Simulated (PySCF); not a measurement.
Ligand series L-Cu-X. Isolated molecules, 0 K electronic values unless said otherwise. One relaxed conformer stands for each flexible species; it need not be the lowest. Multiplicities are imposed; where one is given, others were not computed.

The HOMO–LUMO gap from two functionals at the same geometries (TPSS-D3(BJ)/def2-SVP), both in PySCF: PBE-D3(BJ)/def2-TZVP and B3LYP-D3(BJ)/def2-TZVP. B3LYP has the VWN-RPA correlation part, as in Gaussian. 

```tsv
species	PBE-D3(BJ)/def2-TZVP (eV)	B3LYP-D3(BJ)/def2-TZVP (eV)
L = CO, X = H	2.67	4.22
L = CNH, X = CH3	2.83	4.32
L = C2H4, X = H	2.61	4.23
L = C2H4, X = OH	3.10	4.74
```

Over these rows, drawn at random from the members with no instability flagged (it was tested for open shells, ions and some series alone), PBE minus B3LYP-D3(BJ): mean -1.57 eV, from -1.64 eV to -1.49 eV.
